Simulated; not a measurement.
Question: All-electron calculation, scalar-relativistic Kohn-Sham, LDA (Slater exchange, VWN5 correlation), spin-polarised, spherical densities, finite nucleus; open shells are filled with parallel spins first (spin-orbit coupling, left out, can overturn this in heavy ions); Fermi nuclear charge, rms radius of each element as measured or else 0.836 A^(1/3) + 0.57 fm. Program: a radial shooting solver on a logarithmic mesh with Libxc functionals. Response by self-consistent Sternheimer equations with the Hartree and adiabatic LDA kernel, the relativistic mass of each level held fixed and spin-orbit coupling left out. For heavy and open-shell atoms this level of theory can miss by tens of per cent. Rank Fm6+, Fm, Fm5+, Fm3+, Fm+, Fm2+, Fm4+ (NIST ground configurations) by static dipole polarisability, largest first.

Answer: Fm 109.2, Fm+ 45.11, Fm2+ 9.834, Fm3+ 6.891, Fm4+ 5.378, Fm5+ 4.414, Fm6+ 3.733 bohr^3.

Timing: 7 timed runs behind this took 1.6 to 4.5 s of wall time each (median 1.7 s), on one thread (processor not recorded).
